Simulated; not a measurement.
Numerical settings for neutral oganesson, [Rn] 5f14 6d10 7s2 7p6. All-electron calculation, Dirac Kohn-Sham, PBE, spin-unpolarised, spherical densities, finite nucleus; Fermi nuclear charge, rms radius 6.14 fm (estimated from 0.836 A^(1/3) + 0.57 fm). Program: a radial shooting solver on a logarithmic mesh with Libxc functionals. The defaults (mesh step 0.008 in ln r, mesh end at 40 bohr or more with all orbitals vanishing there, Anderson mixing 0.5 over 9 steps, residual threshold near 1e-9 with the energy settled to 1e-9 hartree or 1e-11 of itself, here a cap of 57 iterations) give E = -54842.363 hartree and 7p3/2 at -5.494 eV in 14 iterations. Run on one thread of a shared host, so times are rough (Arm Neoverse V1): 0.22 s of CPU time, 0.22 s wall, 14 iterations on 2440 mesh points. Changes against that run (0 stands for a change within the tolerance of the run):

| setting | iterations | converged | E (mhartree) | e(7p3/2) (meV) | CPU (s) |
|---|---|---|---|---|---|
| mesh step in ln r 0.03 | 14 | yes | +0.0698 | 0 | 0.07 |
| mesh step in ln r 0.05 | 14 | yes | +1.52 | -0.00876 | 0.05 |
| mesh step in ln r 0.003 | 14 | yes | 0 | 0 | 0.57 |
| mesh end (bohr) 20 | 14 | yes | 0 | 0 | 0.21 |
| mesh end (bohr) 12 | 14 | yes | +0.0292 | +2.74 | 0.21 |
| residual threshold 1e-16 | 57 | no | 0 | 0 | 0.46 |
| residual threshold 1e-13 | 22 | yes | 0 | 0 | 0.28 |
| mixing 0.2 | 19 | yes | 0 | 0 | 0.29 |
| linear mixing, mixing 0.2 | 57 | no | 0 | -0.00834 | 0.67 |
| linear mixing, mixing 0.5 | 31 | yes | 0 | 0 | 0.38 |
| mixing history 20 | 16 | yes | 0 | 0 | 0.24 |
| iteration cap 5 | 5 | no | +0.076 | -0.163 | 0.1 |

Settings that end as converged yet miss the energy by more than 1 mhartree: mesh step in ln r 0.05 (+0.00152 hartree). A mesh that ends early acts as a hard wall.
